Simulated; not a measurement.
Ho+, 66 electrons, occupied as [Xe] 4f11 6s1.

All-electron calculation, Dirac Kohn-Sham, PW91, spin-unpolarised, spherical densities, point nucleus; open shells fill j = l - 1/2 first. Program: a radial shooting solver on a logarithmic mesh with Libxc functionals.

Energy parts (hartree):
part                       energy
total                 -12629.6798
kinetic                13899.1720
electron-nucleus      -31181.7192
Hartree                 4925.9589
exchange-correlation    -273.0916

Orbitals (lengths in bohr, moments of r in powers of bohr; r(max) is where P^2 peaks):
1s1/2: occ. 2; eigenvalue (hartree) -2037.690; r(max) 0.01311; <r^4> 9.250e-07; small-component weight 6.28e-02
2s1/2: occ. 2; eigenvalue (hartree) -340.8374; r(max) 0.07478; <r^4> 0.0001440; small-component weight 1.40e-02
2p1/2: occ. 2; eigenvalue (hartree) -324.4046; r(max) 0.05624; <r^4> 0.00008839; small-component weight 1.40e-02
2p3/2: occ. 4; eigenvalue (hartree) -292.9010; r(max) 0.06236; <r^4> 0.0001195; small-component weight 1.29e-02
3s1/2: occ. 2; eigenvalue (hartree) -76.29799; r(max) 0.2114; <r^4> 0.005496; small-component weight 4.48e-03
3p1/2: occ. 2; eigenvalue (hartree) -69.11150; r(max) 0.1989; <r^4> 0.004948; small-component weight 4.43e-03
3p3/2: occ. 4; eigenvalue (hartree) -62.53171; r(max) 0.2118; <r^4> 0.006194; small-component weight 4.11e-03
3d3/2: occ. 4; eigenvalue (hartree) -50.21471; r(max) 0.1675; <r^4> 0.004385; small-component weight 3.99e-03
3d5/2: occ. 6; eigenvalue (hartree) -48.77720; r(max) 0.1710; <r^4> 0.004700; small-component weight 3.90e-03
4s1/2: occ. 2; eigenvalue (hartree) -15.25702; r(max) 0.4841; <r^4> 0.1347; small-component weight 1.44e-03
4p1/2: occ. 2; eigenvalue (hartree) -12.40446; r(max) 0.4868; <r^4> 0.1518; small-component weight 1.36e-03
4p3/2: occ. 4; eigenvalue (hartree) -10.92845; r(max) 0.5142; <r^4> 0.1907; small-component weight 1.24e-03
4d3/2: occ. 4; eigenvalue (hartree) -6.23437; r(max) 0.5181; <r^4> 0.2683; small-component weight 1.06e-03
4d5/2: occ. 6; eigenvalue (hartree) -5.96669; r(max) 0.5269; <r^4> 0.2891; small-component weight 1.03e-03
4f5/2: occ. 6; eigenvalue (hartree) -0.37378; r(max) 0.5210; <r^4> 3.388; small-component weight 6.03e-04
4f7/2: occ. 5; eigenvalue (hartree) -0.33790; r(max) 0.5264; <r^4> 4.012; small-component weight 5.87e-04
5s1/2: occ. 2; eigenvalue (hartree) -2.09105; r(max) 1.136; <r^4> 5.081; small-component weight 2.90e-04
5p1/2: occ. 2; eigenvalue (hartree) -1.32431; r(max) 1.242; <r^4> 8.915; small-component weight 2.26e-04
5p3/2: occ. 4; eigenvalue (hartree) -1.13982; r(max) 1.327; <r^4> 12.04; small-component weight 1.96e-04
5d3/2: occ. 0; eigenvalue (hartree) -0.25634; r(max) 1.960; <r^4> 168.9; small-component weight 6.35e-05
5d5/2: occ. 0; eigenvalue (hartree) -0.24635; r(max) 2.023; <r^4> 191.6; small-component weight 5.92e-05
6s1/2: occ. 1; eigenvalue (hartree) -0.32966; r(max) 3.188; <r^4> 352.8; small-component weight 3.56e-05
6p1/2: occ. 0; eigenvalue (hartree) -0.21162; r(max) 3.977; <r^4> 896.4; small-component weight 2.21e-05
6p3/2: occ. 0; eigenvalue (hartree) -0.19705; r(max) 4.234; <r^4> 1107; small-component weight 2.00e-05

The highest occupied level is 6s1/2 at -8.970 eV. For comparison, the ionisation energy in NIST's Atomic Spectra Database is 11.78 eV (semi-empirical). In exact Kohn-Sham theory the highest level is minus the ionisation energy, but local and semilocal functionals leave it too shallow, through self-interaction and a potential that decays too fast; potentials with the right tail come closer. Summed over all electrons, <r^2> = 53.50 bohr^2, which gives a Langevin (diamagnetic) susceptibility term of -42.4 x 10^-6 cm^3/mol.

Beside tabulated values, note that spin-unpolarised runs miss the spin-polarisation part of the exchange energy of open shells.

Run time: the run behind this took 0.24 s of wall time on one thread (processor not recorded).
